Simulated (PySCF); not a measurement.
# Finite-field polarisability of Mn⁺ (manganese, charge +1)

[Ar] 3d5 4s1, high-spin 7S determinant. Calculation: PySCF 2.14, in def2-QZVPPD; the non-relativistic Hamiltonian (point nucleus). Frozen: [Ar]. Energy changes in a uniform field (μhartree):

```json
{"axis": "x", "F (au)": "0.0022", "HF": "-98.122", "MP2": "-87.739", "CCSD": "-88.789", "CCSD(T)": "-88.494"}
{"axis": "x", "F (au)": "0.0044", "HF": "-392.350", "MP2": "-350.915", "CCSD": "-355.087", "CCSD(T)": "-353.911"}
```

Problem. Derive α along x at CCSD(T) from the two fields.

Solution. With ΔE = −αF²/2 − γF⁴/24, α = −(16 ΔE(F) − ΔE(2F))/(6F²) = 36.57 bohr³.

Problem. And the mean polarisability at each level?

Solution. HF 40.55, MP2 36.26, CCSD 36.69, CCSD(T) 36.57 bohr³.

The PySCF run behind this needed 61 s on 2 threads of Intel Xeon at 2.7 GHz. The host was shared with other jobs. Work shared with other runs, such as the integrals, isn't counted.
